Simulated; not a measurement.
Consider the redistribution: `C[O][GeH]([F])[Cl]` + `[CH3][GeH2][C]#N` → `N#[C][GeH]([F])[Cl]` + `C[O][GeH2][CH3]`.

Calculated with an electronic-structure code (gas phase, PBE0-D4/def2-TZVP geometries, no zero-point term in ΔE). CBS: MP2 limit from def2 TZ/QZ plus the TZ coupled-cluster correction, frozen cores. Functionals use def2-TZVPP. For Ge outer-core shells are correlated without core-valence functions, which leaves a few kJ/mol of doubt a bond. Scalar relativity is left out up to krypton. Each species was taken in one conformer, which may not be the lowest.

`C[O][GeH]([F])[Cl]`:

Z-matrix (Å, degrees):
```
C
O 1 1.415
H 1 1.091 2 107.2
H 1 1.096 2 111.9 3 118.7
H 1 1.095 2 111.7 3 -118.9
Ge 2 1.745 1 121.3 3 176.7
Cl 6 2.133 2 110.0 1 -49.7
F 6 1.716 2 104.0 1 -164.9
H 6 1.527 2 115.1 1 76.0
```

`[CH3][GeH2][C]#N`:

Cartesian coordinates in Å:
```
C 0.941 0.852 0.337
Ge -0.510 -0.029 -0.605
C -0.965 -1.624 0.386
N -1.216 -2.568 0.996
H 0.625 1.113 1.347
H 1.226 1.762 -0.193
H 1.804 0.189 0.395
H -0.114 -0.506 -2.007
H -1.790 0.811 -0.657
```

`N#[C][GeH]([F])[Cl]`:

```xyz
6

N    -0.697    2.418    0.184
C    -0.400    1.311    0.076
Ge    0.035   -0.546   -0.077
F     0.875   -0.700   -1.567
Cl    1.379   -1.039    1.476
H    -1.192   -1.445   -0.092
```

`C[O][GeH2][CH3]`:

```xyz
12

C     1.721   -0.839    1.001
O     0.580   -0.032    0.866
Ge   -0.309   -0.077   -0.680
C    -1.791    1.147   -0.440
H     2.133   -0.686    2.002
H     2.501   -0.581    0.271
H     1.491   -1.907    0.888
H     0.659    0.356   -1.804
H    -0.760   -1.533   -0.933
H    -1.412    2.146   -0.222
H    -2.403    1.190   -1.342
H    -2.411    0.816    0.393
```

```json
{"level": "LDA (SPW92)", "ΔE (kcal/mol)": "9.2"}
{"level": "revPBE", "ΔE (kcal/mol)": "8.1"}
```

Problem. What does CCSD(T)/CBS give? (Best estimate.)

Solution. The program gave: +8.9 kcal/mol. The listed levels differ from it by 0.3, -0.8 kcal/mol.

Largest T1 diagnostic among the species: 0.012.

At CCSD(T), def2-SVP lies −0.9 kcal/mol from the extrapolated value and def2-TZVPP −0.2 kcal/mol. Leaving LDA and LC-ωPBE aside and taking each functional with its dispersion term where it has one, the values, not all of them listed here, spread over 1.4 kcal/mol, from B97M-V to r2SCAN0-D4. LDA lies +0.8 kcal/mol from PBE without D4. From BLYP to BHLYP (50 % exact exchange), in def2-TZVPP and without D4, ΔE moves by +0.9 kcal/mol.

CCSD(T)/CBS has its own doubt, a few kJ/mol and more with outer-core shells, so smaller differences from it don't rank the levels.

Wall-clock times of runs on species here (6 to 12 atoms): LC-wPBE/def2-TZVPP single point, 3.3 s on 4 threads; PBE0-D4/def2-TZVPP single point (4 runs), 1.9 to 4.7 s each on 2 to 4 threads; CCSD(T)/def2-SVP single point (4 runs), 4.3 to 12 s each on 2 to 4 threads; B97M-V/def2-TZVPP single point (4 runs), 4.4 to 11 s each on 2 to 4 threads; CCSD(T)/def2-TZVPP single point (4 runs), 55 s to 4.2 min each on 2 to 4 threads; PBE0-D4/def2-TZVP vibrational analysis (4 runs), 75 s to 4.5 min each on 2 to 4 threads. They ran on Arm Neoverse V1 or Intel Xeon 6975P-C (where recorded). Some hosts were shared, and the program was a development build.
